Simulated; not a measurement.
Reaction (ligand exchange at the In–F bond): `[F][InH2]` + `N=C(O)O` → `N=C(O)[O][InH2]` + H–F

Computed with an electronic-structure code on PBE0-D4/def2-TZVP structures; ΔE is electronic, products minus reactants. CCSD(T)/CBS is the MP2 limit (def2-TZVPP, def2-QZVPP) plus CCSD(T) − MP2 in def2-TZVPP, frozen cores. This one scheme is used for every species. Functionals use def2-TZVPP. def2 core potentials past Kr. For In outer-core shells are correlated without core-valence functions, which leaves a few kJ/mol of doubt a bond. One conformer a species, not always the lowest.

CCSD(T)/CBS gives +11.5 kJ/mol.

Problem. Another level gave +13.8 kJ/mol. Which?
A. B97M-V/def2-TZVPP
B. MP2/def2-TZVPP
C. revPBE/def2-TZVPP
D. RPA@PBE/def2-TZVPP

Solution. D. RPA@PBE/def2-TZVPP 13.8, B97M-V 30.2, revPBE 34.3, MP2/def2-TZVPP 9.8 kJ/mol.

Largest T1 diagnostic among the species: 0.016.

From BLYP to BHLYP (50 % exact exchange), in def2-TZVPP and without D4, ΔE moves by −7.8 kJ/mol. The D4 term adds −8.5 kJ/mol with B3LYP and −4.7 kJ/mol with PBE0; it sums over pairs of atoms, weighted by their polarisabilities, and B3LYP, whose exchange is more repulsive, gets the larger term. In def2-TZVPP, CCSD(T) changes the Hartree–Fock value by −16.9 kJ/mol (the triples alone add −2.5 kJ/mol) and MP2 changes it by −19.9 kJ/mol.

B3LYP here is the variant with VWN-RPA as its local correlation; programs differ in this.

CCSD(T)/CBS has its own doubt, a few kJ/mol and more with outer-core shells, so smaller differences from it don't rank the levels.

Wall-clock times of runs on species here (2 to 9 atoms): PBE0-D4/def2-TZVPP single point (4 runs), 0.15 to 3.7 s each on 2 threads; PBE0-D4/def2-TZVP vibrational analysis (4 runs), 1.2 s to 1.8 min each on 2 threads, plus one NVIDIA H100 GPU for one of the runs. They ran on AMD EPYC 7R13 or Arm Neoverse V2 (where recorded). Some hosts and some GPUs were shared, so the times are rough. The program was a development build.
